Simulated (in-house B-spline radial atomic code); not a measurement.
The outermost shell (largest non-relativistic mean radius) with and without relativity; Dirac values are averaged over j. Computed with a B-spline radial code for spherical atoms: non-relativistic Hartree-Fock and Dirac-Hartree-Fock, averages of the configuration (point nuclei without relativity, finite nuclei with it).

For ions that NIST doesn't list, the configuration is carried over from the isoelectronic series.

```tsv
ion	configuration	outermost shell	radius non-relativistic (bohr)	radius Dirac (bohr)	radius change (%)	level non-relativistic (eV)	level Dirac (eV)	spin-orbit splitting (eV)
V+	[Ar] 3d4	3d	1.4884	1.4976	0.615	-14.796	-14.687	0.053819
Se+	[Ar] 3d10 4s2 4p3	4p	2.1406	2.1324	-0.38064	-20.040	-20.044	0.44811
Sr+	[Kr] 5s1	?	?	?	?	?	?	?
Zr+	[Kr] 4d2 5s1	5s	3.668	3.5887	-2.164	-11.737	-12.033	-
Tm+	[Xe] 4f13 6s1	6s	4.0693	3.8048	-6.5001	-10.449	-11.188	-
Bi+	[Xe] 4f14 5d10 6s2 6p2	6p	2.9073	2.8111	-3.3081	-14.879	-15.128	2.3384
Pu+	[Rn] 5f6 7s1	?	?	?	?	?	?	?
No+	[Rn] 5f14 7s1	?	?	?	?	?	?	?
Db+	[Rn] 5f14 6d2 7s2	7s	3.6822	3.0106	-18.24	-12.017	-15.317	-
Og+	[Rn] 5f14 6d10 7s2 7p5	7p	2.695	2.5169	-6.6109	-18.202	-20.041	12.17
```

Q: Fill in the row of Sr+.

A: outermost shell: 5s; radius non-relativistic (bohr): 4.1152; radius Dirac (bohr): 4.0538; radius change (%): -1.4926; level non-relativistic (eV): -10.310; level Dirac (eV): -10.466.

Q: Fill in the row of Pu+.

A: outermost shell: 7s; radius non-relativistic (bohr): 4.6254; radius Dirac (bohr): 4.0062; radius change (%): -13.388; level non-relativistic (eV): -9.234; level Dirac (eV): -10.737.

Q: Fill in the row of No+.

A: outermost shell: 7s; radius non-relativistic (bohr): 4.3361; radius Dirac (bohr): 3.6073; radius change (%): -16.807; level non-relativistic (eV): -9.836; level Dirac (eV): -11.919.

Time and hardware: 20 timed runs behind this took 0.05 to 2.5 s of wall time each (median 0.82 s), on one thread (processor not recorded).
